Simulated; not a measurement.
Computed with an electronic-structure code on PBE0-D4/def2-TZVP structures; ΔE is electronic, products minus reactants. CCSD(T)/CBS adds triple-zeta CCSD(T) − MP2 to the extrapolated MP2 energy (def2 sets, frozen cores). DFT in def2-TZVPP. Elements past krypton have def2 core potentials. For Sb outer-core shells are correlated without core-valence functions, which leaves a few kJ/mol of doubt a bond. One conformer a species, not always the lowest.

Consider the redistribution: `C=N[SiH](N)Cl` + `O[BH][SbH2]` → `N[SiH](Cl)BO` + `C=[N][SbH2]`.

Is it downhill or uphill in electronic energy at CCSD(T)/CBS, and by how much? (An estimate is asked.)

Computed: Uphill: ΔE = +97.8 kJ/mol.

What do these levels give: PBE0-D4, ωB97X-V, PBE0, HF/def2-TZVPP, MP2/def2-TZVPP, HF/CBS(def2)? (Best estimate.)

Computed: PBE0-D4 95.3, ωB97X-V 93.6, PBE0 94.8, HF/def2-TZVPP 104.1, MP2/def2-TZVPP 103.7, HF/CBS(def2) 103.4 kJ/mol.

Largest T1 diagnostic among the species: 0.015.

From PBE to PBE0 (25 % exact exchange), in def2-TZVPP and without D4, ΔE moves by +9.8 kJ/mol.

Wall-clock times of runs on species here (7 to 10 atoms): PBE0-D4/def2-TZVPP single point (4 runs), 2.1 to 3.2 s each; CCSD(T)/def2-TZVPP single point (4 runs), 49 s to 2.4 min each. They ran on 2 to 4 threads of Arm Neoverse V1 or Arm Neoverse V2. The hosts were shared, so the times are rough. The program was a development build.
